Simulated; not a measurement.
CH7AsBNO, relaxed with RKS PBE-D4/def2-SVP in the Gaussian-basis code of the program from a rough embedded geometry. The force threshold is 0.03 eV/Å; the program also tests the step.

The species carries charge 0 and has multiplicity 1. The bonds changed during the relaxation, so this is another structure than the one it started from.

Start:

```xyz
12

B    -0.100    0.611    1.918
C    -0.069    0.950    0.373
As    1.175   -0.284   -0.477
N     0.004   -1.798   -0.530
O     0.739    0.203   -2.220
H     0.221    1.536    2.687
H    -0.445   -0.388    2.324
H    -1.064    0.826   -0.082
H     0.320    1.989    0.211
H     0.361   -2.493   -1.115
H    -0.936   -1.446   -0.847
H    -0.206    0.293   -2.242
```

```csv
step,energy (eV),largest force (eV/Å),largest move (Å)
1,-66177.7073,3.728,0.000
2,-66178.1117,1.125,0.197
3,-66178.2114,0.580,0.112
4,-66178.2262,0.622,0.129
5,-66178.2758,0.287,0.193
6,-66178.2954,0.147,0.091
7,-66178.3080,0.223,0.119
8,-66178.3226,0.160,0.175
9,-66178.3229,0.549,0.200
10,-66178.3474,0.399,0.068
11,-66178.3710,0.342,0.190
12,-66178.4017,0.448,0.195
13,-66178.4379,0.379,0.195
14,-66178.5199,0.642,0.194
15,-66178.6705,0.740,0.195
16,-66178.8731,1.007,0.195
17,-66179.0442,1.049,0.162
18,-66179.0566,2.447,0.190
19,-66179.1943,0.179,0.078
20,-66179.1998,0.204,0.072
21,-66179.2027,0.090,0.038
22,-66179.2040,0.027,0.012
```

End:

```xyz
12

B    -0.137   -0.102    1.278
C    -0.094    1.182    0.235
As    1.196    0.170   -0.833
N     0.134   -1.249    0.125
O     0.438    0.059   -2.480
H     0.876   -0.133    1.988
H    -1.165   -0.304    1.920
H    -1.034    1.348   -0.338
H     0.289    2.156    0.597
H     0.623   -2.112    0.398
H    -0.691   -1.511   -0.436
H    -0.437    0.496   -2.454
```

It took 35 s on 4 threads of an Intel Xeon Platinum 8488C on a shared host, with 0.2 GiB of host memory at the peak.
